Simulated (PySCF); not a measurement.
PySCF input for Al(H)(F)2(SH2) (AlF2H3S), SMILES S.[F][AlH][F] (of its parts, which are bonded in the computed structure), neutral, multiplicity 1, HF/pcSseg-1. Geometry optimised at TPSSh-D3(BJ)/def2-SVP.

```python
import numpy as np
from pyscf import gto, scf, dft
from pyscf.prop.nmr import rhf as nmr

mol = gto.M(
    atom='''
    Al    0.82001435    0.46206348   -0.00000000
    H     1.02669861    2.01812414   -0.00000000
    F     1.05096214   -0.41204059    1.41650010
    F     1.05096213   -0.41204059   -1.41650010
    S    -1.71639372    0.06809762    0.00000000
    H    -1.57095204   -0.84889034    0.98558505
    H    -1.57095205   -0.84889034   -0.98558504
    ''',
    basis='pcSseg-1',
    charge=0,
    spin=0,
    max_memory=1600,
    verbose=3,
)
mf = scf.RHF(mol)
mf.conv_tol = 1e-10
mf.max_cycle = 100
mf.kernel()
n = nmr.NMR(mf)
n.verbose = 2
n.max_cycle_cphf = 60
sigma = n.kernel()
print('atom   isotropic/ppm   span/ppm')
for i, s in enumerate(sigma):
    w = np.linalg.eigvalsh((s + s.T) / 2)
    print(f'{mol.atom_symbol(i):2s}{i + 1:3d} {w.mean():14.3f} {w[2] - w[0]:11.3f}')
```

Output:

```
converged SCF energy = -840.173853470199
atom   isotropic/ppm   span/ppm
Al  1        519.668     125.138
H   2         27.797       9.044
F   3        379.138     101.567
F   4        379.138     101.567
S   5        690.949     238.685
H   6         28.408      16.539
H   7         28.408      16.539
```

Self-consistency was reached.

Cost: roughly 7 core-seconds.
